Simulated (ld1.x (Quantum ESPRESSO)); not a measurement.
# berkelium (Bk) ultrasoft: all-electron and pseudo phase curves

```
Element                 : Bk (Z = 97)
Generator               : ld1.x (Quantum ESPRESSO) 7.5
Type                    : ultrasoft
Functional              : PBE
Relativity              : scalar-relativistic
Frozen core             : [Xe] 4f14 5d10
Valence charge          : 19
Reference configuration : 5f8 6s2 6p6 6d1 7s2 7p0
Partial waves           : 6s (bound): rcut 1.65, rcutus 2.15 bohr; 7s (bound): rcut 1.65, rcutus 2.15 bohr; 6p (bound): rcut 2.15, rcutus 2.75 bohr; 7p (bound, empty): rcut 2.15, rcutus 2.75 bohr; 6d (bound): rcut 2.35, rcutus 2.50 bohr; 6d channel at 0.4 Ry: rcut 2.35, rcutus 2.50 bohr; 5f (bound): rcut 1.25, rcutus 1.55 bohr; 5f channel at 0.2 Ry: rcut 1.25, rcutus 1.55 bohr
Local potential         : all-electron potential smoothed inside 1.30 bohr (lloc = -1)
Core correction         : none
Augmentation charge     : PSQ, radius 1.00 bohr
```

The phase is arctan(r·u′/u) with u = r·R(r), unwrapped; energies in Ry, scanned from -6 to 5 Ry. A pole is an energy at which the radial function vanishes at the test radius. The pseudo phase is shifted by a multiple of π to meet the all-electron one at the reference energy, and phase errors are pseudo minus all-electron; the curves can meet again beyond the range given. Levels narrower than the energy grid can be missing from the lists of poles.

```tsv
channel	radius (bohr)	reference energy (Ry)	poles, all-electron	poles, pseudo	unbroken range about the reference energy with phases within 0.05 rad	phase error 1 Ry above the reference energy (rad)
s	2.99	-0.34	-4.24, 2.08	-4.24, 2.09	below 5.0	+0.001
p	2.99	-0.08	-1.78, 3.97	-1.78	-2.0 to 0.4	+0.481
d	2.99	-0.14	0.78	0.78, 3.88	below 2.6	+0.000
f	2.99	-0.56	-0.51, 3.81	-0.51, 3.81	the whole range	-0.000
```

Note: ghost state, extra bound levels that the all-electron valence spectrum of the same l lacks: s at -122.0 eV (p not tested). A true bound ghost makes a file unfit for plane-wave use. Its overlap operator is not positive definite in a basis up to 400 Ry (lowest eigenvalue p -0.39), so the file is unfit for use: the generalised eigenproblem breaks down once the basis is large enough, and its test numbers describe a broken file.

Phases in the d channel:

```tsv
E (Ry)	all-electron	pseudo
-6.00	1.431	1.431
-5.74	1.428	1.428
-5.48	1.424	1.424
-5.22	1.421	1.420
-4.96	1.416	1.416
-4.70	1.412	1.412
-4.44	1.407	1.407
-4.18	1.401	1.401
-3.92	1.395	1.395
-3.66	1.388	1.388
-3.40	1.381	1.381
-3.14	1.372	1.372
-2.88	1.362	1.361
-2.62	1.349	1.349
-2.36	1.335	1.335
-2.10	1.317	1.317
-1.84	1.295	1.294
-1.58	1.265	1.264
-1.32	1.222	1.222
-1.06	1.157	1.157
-0.80	1.041	1.041
-0.54	0.784	0.784
-0.28	0.045	0.045
-0.02	-0.944	-0.943
0.24	-1.322	-1.322
0.50	-1.478	-1.478
0.76	-1.565	-1.565
1.02	-1.626	-1.626
1.28	-1.675	-1.675
1.54	-1.720	-1.721
1.80	-1.768	-1.770
2.06	-1.825	-1.830
2.32	-1.899	-1.914
2.58	-2.010	-2.052
2.84	-2.200	-2.349
3.10	-2.578	-3.150
3.36	-3.270	-4.097
3.62	-3.892	-4.490
3.88	-4.207	-4.717
4.14	-4.367	-5.002
4.40	-4.462	-5.928
4.66	-4.523	-7.172
4.92	-4.567	-7.483
```

Run time: the calculation behind this needed 3.7 s (wall time) on one thread (processor not recorded).
